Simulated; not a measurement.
Results at the PBE0-D4/def2-TZVP geometry: zero-point energy (PBE0-D4/def2-TZVP) 127.9 kJ/mol; size of the dipole moment (B3LYP/def2-TZVPP) 1.72 D; HOMO–LUMO gap (B3LYP/def2-TZVPP) 6.38 eV.

Task: Which molecule gave them?
A. `BCBS`
B. `C=C=CF`
C. `ClC=C1C=C1`
D. `FC1C=C1`

Result: B. The others give `BCBS`: 184.7, 1.24, 5.87; `ClC=C1C=C1`: 137.8, 3.59, 4.61; `FC1C=C1`: 129.0, 2.27, 7.58.

B3LYP here is the variant with VWN-RPA as its local correlation; programs differ in this.

Wall-clock times of runs on species here: PBE0-D4/def2-TZVP vibrational analysis (4 runs), 61 s to 5.5 min each. They ran on 2 threads of various Arm Neoverse and Intel Xeon processors. Shared hosts; development build.
